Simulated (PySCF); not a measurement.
The aim was a calculation of C2H4N (SMILES CC#[NH+]), charge +1, singlet, at a GFN2-xTB geometry with WB97X/6-31+G* (PySCF).

Input for PySCF:
```python
from pyscf import gto, scf, dft

mol = gto.M(
    atom='''
C     0.00334141    0.00125523   -1.23755640
C    -0.00040118   -0.00015071    0.14858327
N    -0.00350170   -0.00131545    1.29692576
H     0.00839961    1.03012222   -1.61351707
H     0.89303023   -0.51610608   -1.61269688
H    -0.88835179   -0.50910325   -1.61749951
H    -0.00620750   -0.00233191    2.29907192
''',
    basis='6-31+g*',
    charge=1,
    verbose=3,
)

mf = dft.RKS(mol)
mf.xc = 'wb97x'
mf.omega = 0.5669
mf.kernel()
```

It wrote (shortened):

```
converged SCF energy = -133.004573110734
```

**Question.** What went wrong, and how is it mended?

**Answer.** Omega was given in inverse ångström, but PySCF reads inverse bohr. The run ends without an error, but with the wrong result: -133.00457 Eh against -133.01995 Eh for the correct input (9.65 kcal/mol). Mend: drop the line or give bohr^-1.
```diff
 mf.xc = 'wb97x'
-mf.omega = 0.5669
 mf.kernel()
```
